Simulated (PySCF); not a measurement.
Someone meant to run MP2/3-21G (PySCF) on C₄H₅, doublet (typed; the unrestricted solution is spin-contaminated), at a GFN2-xTB geometry.

The PySCF input:
```python
from pyscf import gto, scf, mp

mol = gto.M(
    atom='''
C 
C  1 1.320395
C  1 1.502616 2 97.826832
C  2 1.520047 1 90.938275 3 0.000000
H  2 1.070589 1 137.102250 3 180.000000
H  3 1.087141 1 115.243576 2 -114.994536
H  3 1.087141 6 110.128462 1 132.451960
H  4 1.089141 2 114.154792 5 64.587937
H  4 1.089141 8 111.006796 2 130.738712
''',
    basis='3-21g',
    spin=1,
    verbose=5,
)

mf = scf.UHF(mol)
mf.max_cycle = 4
mf.kernel()

pt = mp.MP2(mf)
pt.kernel()
print('E(MP2) = %.10f' % pt.e_tot)
```

Output, abridged:

```
   2.64328989]
multiplicity <S^2> = 0.75376438  2S+1 = 2.0037608
E1 = -416.3029351308376  E2 = 156.35345610248612  Ecoul = 178.7328626417246  Exc = -22.379406539238488
cycle= 3 E= -153.373062472047  delta_E= -0.00903  |g|= 0.0431  |ddm|= 0.212
  alpha mo_energy =
[-11.19747038 -11.18757584 -11.18253072 -11.17712529  -1.19089047
  -0.92061121  -0.88843719  -0.70850715  -0.65019594  -0.61925763
  -0.55254754  -0.52198496  -0.49114176  -0.37821895  -0.365495
   0.18306056   0.28257905   0.30465649   0.32094649   0.33097149
   0.34524351   0.37914771   0.4132624    0.51927693   0.64094194
   0.90386027   0.93511603   0.93995961   0.97418754   1.00059147
   1.04271991   1.04958091   1.0821117    1.10039947   1.20920457
   1.2500482    1.29695028   1.31396939   1.34571198   1.38126073
   1.44031522   1.49348272   1.70736331   2.04806577   2.10174638
   2.63394263]
  beta  mo_energy =
[-11.18446584 -11.17899252 -11.17649649 -11.17585233  -1.16529558
  -0.90696369  -0.86227862  -0.70150562  -0.64650399  -0.54462161
  -0.51911209  -0.51049302  -0.48518755  -0.35148073   0.12943666
   0.20538954   0.28668662   0.30934185   0.32944206   0.33580167
   0.35585184   0.38292423   0.41837732   0.55549906   0.6599961
   0.92171817   0.93972887   0.97125016   0.99344916   1.01992167
   1.04574877   1.08367372   1.09544946   1.1582502    1.21743718
   1.25923125   1.29977883   1.3182672    1.34856397   1.38509889
   1.45297037   1.49791992   1.71932899   2.05517879   2.11371546
   2.64112408]
multiplicity <S^2> = 0.75727489  2S+1 = 2.0072617
E1 = -416.43204902181947  E2 = 156.47923742278257  Ecoul = 178.87348675085258  Exc = -22.394249328070003
cycle= 4 E= -153.376395042733  delta_E= -0.00333  |g|= 0.0218  |ddm|= 0.109
SCF not converged.
SCF energy = -153.376395042733 after 4 cycles  <S^2> = 0.75727489  2S+1 = 2.0072617

******** <class 'pyscf.mp.ump2.UMP2'> ********
nocc = (np.int64(15), np.int64(14)), nmo = (46, 46)
E1 = -416.43204902181947  E2 = 156.47923742278257  Ecoul = 178.87348675085258  Exc = -22.394249328070003
transform (ia|jb) incore
Init E(MP2) = -0.342175300662084
cycle = 1  E_corr(MP2) = -0.34224408624557  dE = -6.87855835e-05  norm(t2) = 0.000865745
cycle = 2  E_corr(MP2) = -0.342245110374233  dE = -1.02412866e-06  norm(t2) = 3.57269e-06
cycle = 3  E_corr(MP2) = -0.342245111314165  dE = -9.39931577e-10  norm(t2) = 1.90008e-08
E(UMP2) = -153.718640154047  E_corr = -0.342245111314165
E(SCS-UMP2) = -153.719284942844  E_corr = -0.342889900110792
E_corr(same-spin) = -0.0782356539994686
E_corr(oppo-spin) = -0.264009457314696
E(MP2) = -153.7186401540
```

Problem. What went wrong, and how is it mended?

Solution. max_cycle is too small for the SCF. The run doesn't converge: `SCF not converged.`. Mend: leave the default of 50.
```diff
 mf = scf.UHF(mol)
-mf.max_cycle = 4
 mf.kernel()
```
The mended run converges to -153.70795 Eh.
